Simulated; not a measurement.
Exchange energies: the exact (Fock) value of the Kohn-Sham orbitals and density-functional approximations, as 100 (|E| - |E exact|)/|E exact|, negative where the magnitude is too small. Species: Bk85+ [Ne] 3s2; Mg2+ [Ne]; N [He] 2s2 2p3; Lr+ [Rn] 5f14 7s2. Method: non-relativistic Kohn-Sham, PBE, spin-polarised, spherical densities, point nucleus; computed with a radial shooting solver on a logarithmic mesh with Libxc functionals. Every spin shell is full or empty, so the densities are truly spherical. Functionals are evaluated on that one density, not self-consistently.

| functional | Bk85+ | Mg2+ | N | Lr+ |
|---|---|---|---|---|
| exact (hartree) | -174.252 | -15.6336 | -6.57138 | -519.616 |
| LDA | -7.52 | -8.67 | -10.54 | -3.35 |
| RPBE | -0.07 | +0.16 | +0.47 | -0.20 |
| OPTX | +0.25 | +0.04 | +0.07 | +2.22 |
| AM05 | -6.59 | -7.40 | -8.62 | -3.20 |
| SOGGA | -3.39 | -3.78 | -4.45 | -1.59 |
| B86b | +0.01 | +0.13 | +0.13 | +0.01 |
| EV93 | +0.92 | +1.75 | +3.22 | -0.54 |
| APBE | +0.47 | +0.66 | +0.76 | +0.23 |
| TPSS | +0.02 | +0.38 | +0.51 | -0.46 |
| SCAN | +0.14 | +0.38 | +0.16 | +0.01 |
| MS2 | -0.16 | +0.28 | +0.50 | -0.65 |
| Tao-Mo | -0.47 | +0.09 | +0.44 | -0.80 |
| TASK | -3.16 | -2.50 | -2.51 | -1.63 |
| MVS | -0.51 | -0.05 | -0.12 | +0.05 |

Run times: 4 timed runs behind this needed 0.15 to 0.52 s of wall time each, on one thread (processor not recorded).
